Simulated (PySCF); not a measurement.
## `CO[C@@]1(F)O[C@]1(C)F`, C$_{4}$H$_{6}$F$_{2}$O$_{2}$

Geometry:
```
atom   x (Å)   y (Å)   z (Å)
  C1  -2.303  -0.134   0.001
  O2  -0.982  -0.456  -0.457
  C3  -0.140   0.584  -0.465
  F4  -0.475   1.530  -1.383
  O5   0.324   1.114   0.728
  C6   1.263   0.455  -0.071
  C7   1.897  -0.815   0.408
  F8   2.143   1.294  -0.674
  H9  -2.768   0.596  -0.664
 H10  -2.852  -1.072  -0.024
 H11  -2.261   0.261   1.018
 H12   2.389  -1.303  -0.429
 H13   2.633  -0.584   1.175
 H14   1.131  -1.469   0.815
```

The calculation used GIAO BHandHLYP/pcSseg-1 magnetisability, rotational g tensor and spin-rotation constants, non-relativistic, gas phase in PySCF 2.14.0. Geometry: GFN2-xTB.

**Question.** Give the nuclear spin-rotation constants along the inertial axes (H = +C I·J) beside the isotropic shieldings.

**Answer.** Rotational constants 3.5743, 1.6820, 1.3458 GHz. A star marks the isotopologue with that one atom substituted, in its own axes.
| atom | isotope | Caa (kHz) | Cbb (kHz) | Ccc (kHz) | mean (kHz) | σ (ppm) |
| --- | --- | --- | --- | --- | --- | --- |
| F4 | 19F | 3.884 | 0.757 | 1.089 | 1.910 | 335.2 |
| F8 | 19F | 3.935 | 0.784 | 0.899 | 1.873 | 341.8 |
| H9 | 1H | -0.280 | 0.046 | -0.143 | -0.126 | 27.9 |
| H10 | 1H | -0.182 | -0.055 | -0.108 | -0.115 | 28.1 |
| H11 | 1H | -0.361 | -0.167 | 0.051 | -0.159 | 28.1 |
| H12 | 1H | -0.341 | -0.183 | 0.009 | -0.171 | 30.0 |
| H13 | 1H | -0.117 | -0.164 | -0.084 | -0.122 | 29.8 |
| H14 | 1H | -0.152 | -0.076 | -0.162 | -0.130 | 30.6 |
| C1 | 13C* | 0.558 | 0.371 | 0.268 | 0.399 | 133.4 |
| O2 | 17O* | -0.508 | -0.087 | -0.142 | -0.246 | 274.2 |
| C3 | 13C* | 1.182 | 0.351 | 0.376 | 0.636 | 79.8 |
| O5 | 17O* | -0.658 | -0.092 | -0.351 | -0.367 | 193.3 |
| C6 | 13C* | 1.099 | 0.332 | 0.363 | 0.598 | 89.9 |
| C7 | 13C* | 0.514 | 0.210 | 0.205 | 0.309 | 168.8 |

For the geometry as given, no vibrational averaging.

**Question.** How do the rotational constants and the g tensor change when H9, H10, H11, H12, H13, H14 are replaced by deuterium?

**Answer.** Constants 3.1981, 1.4905, 1.1925 GHz; g -0.0218, -0.0028, -0.0054, against -0.0236, -0.0033, -0.0059 before.

Time and hardware: the PySCF run behind this (14 atoms in its input) took 27 s on one thread of Arm Neoverse V1, with a peak memory of 0.75 GiB. The host was shared with other jobs.
